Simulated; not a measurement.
Energy difference R1 → P1 + P2, each structure at its B3LYP-D3(BJ)/def2-TZVP stationary point, reached from a drawn start (curvature not checked).
R1, F4Re (SMILES [F][Re]([F])([F])[F]) (charge 0, multiplicity 4):
| atom | x (Å) | y (Å) | z (Å) |
|---|---|---|---|
| Re | 0.0000 | 0.0000 | 0.0000 |
| F | 0.8991 | 0.8591 | 1.4007 |
| F | 0.8548 | -0.8756 | -1.4181 |
| F | -0.8824 | 0.8952 | -1.3886 |
| F | -0.8714 | -0.8786 | 1.4060 |
P1, F3Re (SMILES [F][Re]([F])[F]) (charge 0, multiplicity 5):
```xyz
4

Re    -0.109     0.196     0.000
F      1.685    -0.401    -0.007
F     -1.028     1.848    -0.003
F     -0.549    -1.643     0.010
```
P2: F atom, charge 0, multiplicity 2.

P less R. No zero-point or thermal terms; open shells are unrestricted; no spin–orbit coupling. The spin states of the d-block species are the ones drawn and need not be the lowest.

Frozen-core correlation throughout. CBS: X⁻³ extrapolation of the correlation energy, Hartree–Fock from the larger set.

Codes used: unnamed code (Gaussian basis) for Hartree–Fock, density functionals and correlated methods. No computed number here is a measurement. Elements past Kr take the def2 small-core potentials, without spin–orbit coupling.

Problem. Predict the reaction energy from MP2/CBS(def2-TZVPP, def2-QZVPP) + ΔCCSD(T)/def2-TZVPP.

Solution. 99.5 kcal/mol

Problem. Predict the reaction energy from SVWN5/def2-TZVPP.

Solution. 135.4 kcal/mol

Problem. Predict the reaction energy from CAM-B3LYP/def2-TZVPP.

Solution. 103.9 kcal/mol

The program is a first-principles code.
